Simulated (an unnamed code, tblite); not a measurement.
Forces on Zn(CN)2 (ZnC₂N₂) at its PBE0-D4/def2-SVP geometry. Total charge 0; singlet.

The xTB rows come from tblite.

GFN1-xTB (tblite), largest force 2.03 eV/Å:

```xyz
5
positions Å, forces eV/Å
Zn   -0.004   -0.001    0.001   -0.004    0.000    0.001
C     0.455   -0.079    1.833    0.501   -0.089    1.967
N     0.742   -0.130    2.956   -0.262    0.048   -1.018
C    -0.459    0.080   -1.832   -0.484    0.089   -1.971
N    -0.735    0.131   -2.958    0.249   -0.047    1.021
```

GFN2-xTB (tblite), largest force 2.77 eV/Å:

```
Zn -0.004 0.000 0.001
C 0.686 -0.123 2.683
N -0.525 0.094 -2.044
C -0.659 0.122 -2.690
N 0.501 -0.094 2.050
```

r2SCAN-D4/def2-TZVP (unnamed code), largest force 0.41 eV/Å:

```
Zn -0.001 0.003 0.000
C 0.016 -0.007 0.035
N -0.104 0.020 -0.391
C -0.005 0.003 -0.038
N 0.094 -0.019 0.394
```

Time and hardware: 3 timed runs behind this (inputs of 5 atoms) took up to 2.9 s of wall time each, on 1 to 4 threads of Arm Neoverse V1. The hosts were shared, so the times are rough. The unnamed code was a development build.
